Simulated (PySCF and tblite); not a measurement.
Results of a calculation; reference values are marked as such.
C7H12, numbered as in [CH3:1][C@@:2]12[CH2:3][CH2:4][CH2:5][C@@H:6]1[CH2:7]2.

Level: PBE0-D3(BJ)/def2-SVP (IEF-PCM, cyclohexane)//GFN2-xTB, thermal terms from GFN2-xTB, symmetry numbers and mirror pairs counted. Conformers within 2.5 kcal/mol (GFN2-xTB free energy) were kept, 4 at most. Codes: tblite and PySCF.

Rotational constants are equilibrium values for the commonest isotopes; dipoles come from the energy level named and are polarised by its solvent model.

The 5-ring runs over atoms 2–3–4–5–6.

```csv
conformer,shape,symmetry,weight %
1,"5-ring envelope (ring torsions -27, 28, -18, 1, 16°)",C1,99.8
2,"5-ring envelope (ring torsions 29, -28, 17, 1, -18°)",C1,0.2
```

Sets of constants, in random order:

```csv
set,A (MHz),B (MHz),C (MHz),abs μa (D),abs μb (D),abs μc (D)
P,4186,2640,2074,0.04,0.17,0.18
Q,4391,2569,2098,0.02,0.15,0.16
```

Match each set to its conformer.

P is conformer 2, Q is conformer 1.

The run behind this (19 atoms in its input) took 58 s of wall time on one thread of Arm Neoverse V2. The host was shared, so the time is rough.
